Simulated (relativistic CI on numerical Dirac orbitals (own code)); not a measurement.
Radial Dirac CI calculation of Tb52+.

Command:

```sh
python run_levels.py task.json out
```

Input:

```
atom Tb  Z=65  charge=52  electrons=13
nucleus A=159  rms_radius_fm=5.0600
hamiltonian dirac-coulomb  breit=off  qed=on  c_scale=1
orbitals kli  potential=per-configuration
slater_scale 1
correlation none
mixing on
grid step=0.0125 r_max=2.5
scf mixing=0.4 start=bare max_iterations=150 tolerance=2e-08 node_fill=0.05
configurations
  [Ne] 3s2 3p
end
```

Output:

```
SCF 1: [Ne] 3s2 3p
 iter      energy (Ha)   residual   last orbital (Ha)
    1     -8847.609403   5.57e+00   -239.26097
    2     -8866.972121   3.37e+00   -211.06416
    3     -8877.446797   1.18e-01   -171.76870
    4     -8877.467822   1.99e-02   -172.16940
    5     -8877.469929   2.35e-04   -172.06090
    6     -8877.469943   1.43e-05   -172.06175
    7     -8877.469944   1.34e-06   -172.06186
    8     -8877.469944   9.96e-09   -172.06185
orbital energies (Ha): 1s -2047.7344  2s -453.0438  2p1/2 -439.3520  2p3/2 -411.0596  3s -184.4332  3p1/2 -179.4931  3p3/2 -172.0619
configuration averages (Ha): Dirac-Coulomb, Breit, QED
  3p                           -8877.469944    0.000000    7.302828
levels: no., configuration, term, J, E (cm-1), weight
   1 3p                     2P*  1/2              0.0  1.00
   2 3p                     2P*  3/2        1618137.7  1.00
lowest total energy -8875.082319 Ha
end: converged
```

Against the reference input this run has: start potential bare, Breit term off. The reference run ends at -8866.080776 Ha with Breit and QED terms.
